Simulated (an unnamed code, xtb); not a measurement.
System: CaOFH, net charge 0, singlet state. SMILES: [Ca]([F])[OH]

Atoms: Ca1, F2, O3, H4. Bonds: Ca1-F2, Ca1-O3, O3-H4.

Optimised bond lengths (Å) and angles (degrees) at several levels: GFN-FF with xtb; GFN1-xTB with xtb; GFN2-xTB with xtb; B3LYP-D3(BJ)/def2-TZVP with the unnamed code; PBE0/def2-TZVP with the unnamed code; wB97X-V/def2-TZVP with the unnamed code; MP2/def2-TZVP with the unnamed code. The MP2 run froze the core including Ca 3s and 3p, which tends to lengthen the bonds to Ca and favour a linear shape. The PBE0, wB97X-V and MP2 optimisations started from the B3LYP-D3(BJ) geometry; the bend at Ca is very soft, so that angle is only loosely determined.

```csv
coordinate,GFN-FF,GFN1-xTB,GFN2-xTB,B3LYP-D3(BJ)/def2-TZVP,PBE0/def2-TZVP,wB97X-V/def2-TZVP,MP2/def2-TZVP
Ca1-F2,2.000,1.873,1.892,2.022,2.011,?,2.060
Ca1-O3,2.036,1.893,1.943,2.025,2.015,?,2.065
O3-H4,0.971,0.951,0.957,0.955,0.952,?,0.956
F2-Ca1-O3,180.0,127.1,113.5,156.6,156.8,?,179.9
Ca1-O3-H4,179.8,169.0,126.2,173.8,173.7,?,179.9
```

Task: Some entries are withheld; supply them.

Result: 
- Ca1-F2, wB97X-V/def2-TZVP: 2.025
- Ca1-O3, wB97X-V/def2-TZVP: 2.029
- O3-H4, wB97X-V/def2-TZVP: 0.954
- F2-Ca1-O3, wB97X-V/def2-TZVP: 165.1
- Ca1-O3-H4, wB97X-V/def2-TZVP: 176.3
